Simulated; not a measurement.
Reactions of `B[O][GeH3]`.

Gas-phase electronic energies from the program, PBE0-D4/def2-TZVP geometries. CBS: MP2 limit from def2 TZ/QZ plus the TZ coupled-cluster correction, frozen cores. This one scheme is used for every species. DFT in def2-TZVPP. def2 core potentials past Kr. For Ge, Se, Te outer-core shells are correlated without core-valence functions, which leaves a few kJ/mol of doubt a bond. Scalar relativity is left out up to krypton. Each species was taken in one conformer, which may not be the lowest.

| reaction | PBE-D4 (kJ/mol) | r2SCAN-D4 (kJ/mol) | MP2/CBS(def2) (kJ/mol) | ωB97X-V (kJ/mol) |
| --- | --- | --- | --- | --- |
| `B[O][GeH3]` + `CB(N)N` → `BNB(C)N` + `[OH][GeH3]` | 10 | 13 | 13 | 15 |
| `B[O][GeH3]` + `[SH][GeH3]` → `B[S][GeH3]` + `[OH][GeH3]` | 41 | 46 | 46 | 52 |
| `B[O][GeH3]` + `NC1=C[SiH2]1` → `[GeH3][NH]C1=C[SiH2]1` + `BO` | 11 | 15 | 8 | 16 |
| `B[O][GeH3]` + `NC[TeH]` → `BNC[TeH]` + `[OH][GeH3]` | -21 | -17 | -17 | -12 |
| `B[O][GeH3]` + `C#CO` → `OC#[C][GeH3]` + `BO` | -5 | -2 | -3 | 2 |
| `B[O][GeH3]` + `O=C[SeH]` → `O=C[Se][GeH3]` + `BO` | -51 | -46 | -52 | -41 |
| `B[O][GeH3]` + `N[SiH2]CO` → `BN[SiH2]CO` + `[OH][GeH3]` | 11 | 13 | 12 | 14 |
| `B[O][GeH3]` + `O[SiH2]F` → `BO[SiH2]F` + `[OH][GeH3]` | 16 | 15 | 14 | 14 |
| `B[O][GeH3]` + `CC(=O)O` → `CC(=O)[O][GeH3]` + `BO` | -11 | -11 | -12 | -10 |
| `B[O][GeH3]` + `C=C1O[SiH2]1` → `B/C=C1\O[SiH2]1` + `[OH][GeH3]` | 95 | 99 | 102 | 105 |

(1) Give the CCSD(T)/CBS values in the same order. (An estimate is asked.)

Largest T1 diagnostic: 0.016, for `B/C=C1\O[SiH2]1`.

## Answers

(1) The program gave: 13, 49, 10, -14, -1, -47, 12, 13, -12, 106 kJ/mol.

Wall times of runs on species here (5 to 13 atoms): PBE-D4/def2-TZVPP single point (23 runs), 0.4 to 3.6 s each; r2SCAN-D4/def2-TZVPP single point (23 runs), 0.75 to 7.5 s each; PBE0-D4/def2-TZVP relaxation (23 runs), 2.2 to 97 s each; PBE0-D4/def2-TZVP vibrational analysis (20 runs), 10 s to 4 min each. They ran on 2 to 4 threads of various AMD EPYC, Arm Neoverse and Intel Xeon processors (where recorded). Some hosts were shared with other jobs. The program was a development build.
